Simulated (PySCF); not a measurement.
A series of related molecules.

All values: CAM-B3LYP/def2-SVPD (PySCF) at PBE0-D3(BJ)/def2-SVP geometries, gas phase, one conformer each. Core orbitals are frozen in the response; Δα² is half the sum of the squared differences of the principal polarisabilities.

**Question.** Rank by dipole moment, highest first.
A. `[NH2:1][SiH2:2][NH:3][CH2:4][C:5]([F:6])([F:7])[F:8]` with H–N1–Si2–N3 -146° and 60°, N1–Si2–N3–C4 -153°, Si2–N3–C4–C5 -86°
B. `[CH3:1][CH:2]([CH3:3])[NH:4][SiH2:5][NH2:6]` with C1–C2–N4–Si5 70°, C2–N4–Si5–N6 -156°, N4–Si5–N6–H -154° and 60°
C. `[CH3:1][C:2]([CH3:3])([CH3:4])[NH:5][SiH2:6][NH2:7]` with C2–N5–Si6–N7 -173°, N5–Si6–N7–H 66° and -150°
D. `[NH2:1][SiH2:2][NH:3][c:4]1[cH:5][cH:6][cH:7][cH:8][cH:9]1` with H–N1–Si2–N3 -74° and 139°, N1–Si2–N3–C4 162°, Si2–N3–C4–C5 7°

**Answer.** A (2.97 D), D (2.21 D), B (0.77 D), C (0.59 D).

**Question.** Rank by vertical ionisation energy (ΔSCF), highest first.
A. `CC(C)(C)N[SiH2]N`
B. `BN[SiH2]N`
C. `c1ccccc1N[SiH2]N`
D. `N[SiH2]NCC(F)(F)F`
E. `CCCN[SiH2]N`

**Answer.** B (10.06 eV), D (9.54 eV), E (8.73 eV), A (8.60 eV), C (7.65 eV).

**Question.** Rank by HOMO energy, lowest first.
A. `CC(C)(C)N[SiH2]N`
B. `BN[SiH2]N`
C. `C(C(F)(F)F)N[SiH2]N`
D. `N[SiH2]Nc1ccccc1`

**Answer.** B (-9.12 eV), C (-8.77 eV), A (-8.01 eV), D (-7.08 eV).

All values together:

```tsv
SMILES	formula	μ (D)	HOMO (eV)	LUMO (eV)	α (Å³)	Δα (Å³)	electrons	α per electron (Å³)	ΔSCF removal energy (eV)
CC(C)N[SiH2]N	C3H12N2Si	0.77	-8.03	1.24	11.97	2.51	58	0.206	8.70
CC(C)(C)N[SiH2]N	C4H14N2Si	0.59	-8.01	1.18	13.74	2.47	66	0.208	8.60
CCCN[SiH2]N	C3H12N2Si	0.61	-8.05	1.23	12.11	2.70	58	0.209	8.73
BN[SiH2]N	BH7N2Si	2.34	-9.12	0.97	8.66	2.63	40	0.217	10.06
N[SiH2]Nc1ccccc1	C6H10N2Si	2.21	-7.08	0.93	16.84	10.26	74	0.228	7.65
CCN[SiH2]N	C2H10N2Si	0.77	-8.05	1.29	10.34	2.62	50	0.207	–
N[SiH2]NCC(F)(F)F	C2H7F3N2Si	2.97	-8.77	1.01	10.35	2.54	74	0.140	9.54
```

Conformers: `[CH3:1][CH:2]([CH3:3])[NH:4][SiH2:5][NH2:6]` with C1–C2–N4–Si5 70°, C2–N4–Si5–N6 -156°, N4–Si5–N6–H -154° and 60°; `[CH3:1][C:2]([CH3:3])([CH3:4])[NH:5][SiH2:6][NH2:7]` with C2–N5–Si6–N7 -173°, N5–Si6–N7–H 66° and -150°; `[CH3:1][CH2:2][CH2:3][NH:4][SiH2:5][NH2:6]` with C1–C2–C3–N4 -179°, C2–C3–N4–Si5 94°, C3–N4–Si5–N6 57°, N4–Si5–N6–H 60° and -150°; `[BH2:1][NH:2][SiH2:3][NH2:4]` with B1–N2–Si3–N4 -129°, N2–Si3–N4–H -142° and 68°; `[NH2:1][SiH2:2][NH:3][c:4]1[cH:5][cH:6][cH:7][cH:8][cH:9]1` with H–N1–Si2–N3 -74° and 139°, N1–Si2–N3–C4 162°, Si2–N3–C4–C5 7°; `[CH3:1][CH2:2][NH:3][SiH2:4][NH2:5]` with C1–C2–N3–Si4 -92°, C2–N3–Si4–N5 -151°, N3–Si4–N5–H -151° and 61°; `[NH2:1][SiH2:2][NH:3][CH2:4][C:5]([F:6])([F:7])[F:8]` with H–N1–Si2–N3 -146° and 60°, N1–Si2–N3–C4 -153°, Si2–N3–C4–C5 -86°.

A dash marks a removal energy that wasn't run or isn't settled.

**Question.** By how much does the ΔSCF value exceed −ε(HOMO) over the species that have both?

**Answer.** By 0.57 to 0.94 eV, 0.70 eV on average, over 6 species.

Timing: 7 timed runs behind this (TDDFT CAM-B3LYP/def2-SVPD; inputs of 11 to 21 atoms) needed 40 s to 6.5 min of wall time each (median 3.4 min), on one thread of Arm Neoverse N1 or Arm Neoverse V1. The hosts were shared, so the times are rough.
